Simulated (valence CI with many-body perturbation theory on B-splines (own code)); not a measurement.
E1 line list for Es LXVI

Computed by configuration interaction combined with many-body perturbation theory (CI+MBPT): six valence electrons over a frozen Dirac-Fock core [Ar] 3d10, a basis of 9 s, 9 p, 8 d, 6 f, 3 g, 1 h functions for each j, with the one-electron correlation potential Σ1, the two-electron term Σ2, the three-electron term Σ3, Breit, model QED; selected CI, second order for the rest, scaled by the run's own slope (own B-spline code, finite nucleus).

No measured spectrum was set against this ion. As an estimate, large intervals hold to a few tenths of a per cent, small ones and those within an open d or f shell to about a per cent. Among the levels kept, up to 680 cm⁻¹ of a level comes from second order outside the variational space, and about a tenth of that is noise between levels of different J, which matters for small intervals.

Lines 51 to 100 of 184 in falling wavelength, among levels below 745.81 eV, chosen from the strongest by gf and those to the six lowest levels. Wavelengths and rates use the calculated energies. Electric multipoles are in the length gauge with retardation, E1 and E2 with the static RPA response of the core. Weak lines are less certain than strong ones. Lines between different terms over intervals too small for the method are left out, as are lines whose strength nearly cancels. The highest levels of a list are the least certain.

Levels are named by their leading jj configuration (3d3/2^4 stands for four electrons in 3d with j = 3/2), which in mixed levels can hold well under half, so a name can repeat and another be missing. Letters in brackets count levels of one name in rising energy.

```
λ vac (nm)                               Upper                           Lower   A (s⁻¹)  S (a.u.)
     9.873  (4s^2 4p1/2 4p3/2^2 4d3/2) J=2 [c]  (4s^2 4p1/2^2 4d3/2 4d5/2) J=1  9.73e+05  2.31e-06
     9.665  (4s^2 4p1/2 4p3/2^2 4d3/2) J=1 [b]  (4s^2 4p1/2^2 4d3/2 4d5/2) J=1  5.30e+06  7.09e-06
     9.554  (4s^2 4p1/2 4p3/2^2 4d3/2) J=2 [c]  (4s^2 4p1/2^2 4d3/2 4d5/2) J=2  5.98e+06  1.29e-05
     9.536  (4s^2 4p1/2 4p3/2^2 4d3/2) J=3 [b]  (4s^2 4p1/2^2 4d3/2 4d5/2) J=4  5.99e+05  1.80e-06
     9.528          (4s^2 4p1/2^2 4d3/2^2) J=2  (4s^2 4p1/2^2 4p3/2 4d5/2) J=1  3.81e+07  8.13e-05
     9.359  (4s^2 4p1/2 4p3/2^2 4d3/2) J=1 [b]  (4s^2 4p1/2^2 4d3/2 4d5/2) J=2  7.06e+06  8.57e-06
     9.293  (4s^2 4p1/2 4p3/2^2 4d3/2) J=3 [b]  (4s^2 4p1/2^2 4d3/2 4d5/2) J=3  5.12e+06  1.42e-05
     9.110  (4s^2 4p1/2 4p3/2^2 4d3/2) J=2 [c]  (4s^2 4p1/2^2 4d3/2 4d5/2) J=3  4.51e+06  8.41e-06
     9.097          (4s^2 4p1/2^2 4d3/2^2) J=2  (4s^2 4p1/2^2 4p3/2 4d5/2) J=3  6.21e+07  1.15e-04
     8.784            (4s 4p1/2^2 4p3/2^3) J=1      (4s^2 4p1/2^2 4d3/2^2) J=0  8.83e+05  8.87e-07
     8.693  (4s^2 4p1/2 4p3/2^2 4d3/2) J=1 [c]  (4s^2 4p1/2^2 4d3/2 4d5/2) J=2  1.32e+06  1.28e-06
     8.583          (4s^2 4p1/2^2 4d3/2^2) J=0  (4s^2 4p1/2^2 4p3/2 4d5/2) J=1  1.08e+07  3.36e-06
     8.197          (4s^2 4p1/2^2 4d3/2^2) J=2  (4s^2 4p1/2^2 4p3/2 4d5/2) J=2  1.30e+07  1.77e-05
     7.975            (4s 4p1/2^2 4p3/2^3) J=1      (4s^2 4p1/2^2 4d3/2^2) J=2  1.97e+06  1.48e-06
     7.245            (4s 4p1/2^2 4p3/2^3) J=2        (4s^2 4p1/2 4p3/2^3) J=2  2.75e+10  2.58e-02
     6.991            (4s 4p1/2^2 4p3/2^3) J=2        (4s^2 4p1/2 4p3/2^3) J=1  3.54e+10  2.98e-02
     6.711  (4s^2 4p1/2 4p3/2^2 4d3/2) J=1 [a]      (4s^2 4p1/2^2 4d3/2^2) J=0  3.06e+06  1.37e-06
     6.524            (4s 4p1/2^2 4p3/2^3) J=1        (4s^2 4p1/2 4p3/2^3) J=2  8.77e+10  3.60e-02
     6.318            (4s 4p1/2^2 4p3/2^3) J=1        (4s^2 4p1/2 4p3/2^3) J=1  1.80e+10  6.73e-03
     6.237  (4s^2 4p1/2 4p3/2^2 4d3/2) J=2 [a]      (4s^2 4p1/2^2 4d3/2^2) J=2  8.01e+06  4.80e-06
     6.056  (4s^2 4p1/2 4p3/2^2 4d3/2) J=3 [a]      (4s^2 4p1/2^2 4d3/2^2) J=2  3.19e+07  2.45e-05
     6.054            (4s^2 4p1/2 4p3/2^3) J=1  (4s^2 4p1/2^2 4p3/2 4d3/2) J=1  8.66e+06  2.85e-06
     6.015            (4s^2 4p1/2 4p3/2^3) J=1  (4s^2 4p1/2^2 4p3/2 4d3/2) J=0  8.27e+06  2.66e-06
     5.887            (4s^2 4p1/2 4p3/2^3) J=2  (4s^2 4p1/2^2 4p3/2 4d3/2) J=3  4.84e+06  2.43e-06
     5.883            (4s^2 4p1/2 4p3/2^3) J=1  (4s^2 4p1/2^2 4p3/2 4d3/2) J=2  1.20e+06  3.61e-07
     5.876            (4s^2 4p1/2 4p3/2^3) J=2  (4s^2 4p1/2^2 4p3/2 4d3/2) J=1  3.16e+07  1.58e-05
     5.714            (4s^2 4p1/2 4p3/2^3) J=2  (4s^2 4p1/2^2 4p3/2 4d3/2) J=2  1.06e+07  4.88e-06
     5.575  (4s^2 4p1/2 4p3/2^2 4d3/2) J=1 [b]      (4s^2 4p1/2^2 4d3/2^2) J=0  3.29e+07  8.43e-06
     5.359  (4s^2 4p1/2 4p3/2^2 4d3/2) J=3 [b]      (4s^2 4p1/2^2 4d3/2^2) J=2  2.31e+07  1.23e-05
     5.313  (4s^2 4p1/2 4p3/2^2 4d3/2) J=2 [a]        (4s^2 4p1/2 4p3/2^3) J=2  1.06e+10  3.91e-03
     5.306  (4s^2 4p1/2 4p3/2^2 4d3/2) J=1 [a]        (4s^2 4p1/2 4p3/2^3) J=2  3.57e+10  7.90e-03
     5.298  (4s^2 4p1/2 4p3/2^2 4d3/2) J=2 [c]      (4s^2 4p1/2^2 4d3/2^2) J=2  2.03e+07  7.45e-06
     5.294      (4s^2 4p1/2^2 4d3/2 4d5/2) J=3  (4s^2 4p1/2^2 4p3/2 4d5/2) J=3  8.84e+09  4.53e-03
     5.290      (4s^2 4p1/2^2 4d3/2 4d5/2) J=2  (4s^2 4p1/2^2 4p3/2 4d5/2) J=1  1.30e+10  4.75e-03
     5.218      (4s^2 4p1/2^2 4d3/2 4d5/2) J=4  (4s^2 4p1/2^2 4p3/2 4d5/2) J=3  5.26e+09  3.32e-03
     5.197      (4s^2 4p1/2^2 4d3/2 4d5/2) J=1  (4s^2 4p1/2^2 4p3/2 4d5/2) J=1  1.11e+10  2.31e-03
     5.187      (4s^2 4p1/2^2 4p3/2 4d3/2) J=1      (4s^2 4p1/2^2 4p3/2^2) J=0  2.43e+10  5.01e-03
     5.181  (4s^2 4p1/2 4p3/2^2 4d3/2) J=3 [a]        (4s^2 4p1/2 4p3/2^3) J=2  1.42e+10  6.81e-03
     5.175  (4s^2 4p1/2 4p3/2^2 4d3/2) J=2 [a]        (4s^2 4p1/2 4p3/2^3) J=1  3.80e+09  1.30e-03
     5.169  (4s^2 4p1/2 4p3/2^2 4d3/2) J=1 [a]        (4s^2 4p1/2 4p3/2^3) J=1  9.47e+09  1.94e-03
     5.154      (4s^2 4p1/2^2 4d3/2 4d5/2) J=2  (4s^2 4p1/2^2 4p3/2 4d5/2) J=3  2.05e+10  6.94e-03
     5.146      (4s^2 4p1/2 4p3/2^2 4d3/2) J=0        (4s^2 4p1/2 4p3/2^3) J=1  7.26e+10  4.89e-03
     5.057          (4s^2 4p1/2^2 4d3/2^2) J=2  (4s^2 4p1/2^2 4p3/2 4d3/2) J=3  2.96e+10  9.45e-03
     5.049          (4s^2 4p1/2^2 4d3/2^2) J=2  (4s^2 4p1/2^2 4p3/2 4d3/2) J=1  3.53e+10  1.12e-02
     5.028      (4s^2 4p1/2^2 4p3/2 4d3/2) J=2      (4s^2 4p1/2^2 4p3/2^2) J=2  3.66e+10  1.15e-02
     4.976      (4s^2 4p1/2^2 4d3/2 4d5/2) J=3  (4s^2 4p1/2^2 4p3/2 4d5/2) J=2  2.49e+10  1.06e-02
     4.929          (4s^2 4p1/2^2 4d3/2^2) J=2  (4s^2 4p1/2^2 4p3/2 4d3/2) J=2  3.93e+10  1.16e-02
     4.909      (4s^2 4p1/2^2 4p3/2 4d3/2) J=1      (4s^2 4p1/2^2 4p3/2^2) J=2  6.18e+10  1.08e-02
     4.902      (4s^2 4p1/2^2 4p3/2 4d3/2) J=3      (4s^2 4p1/2^2 4p3/2^2) J=2  9.86e+09  4.01e-03
     4.890  (4s^2 4p1/2 4p3/2^2 4d3/2) J=2 [b]        (4s^2 4p1/2 4p3/2^3) J=2  1.23e+10  3.56e-03
```

Run time: the run behind this took 13 min of wall time on one thread of Intel Xeon at 2.3 GHz. The host was shared with other jobs.
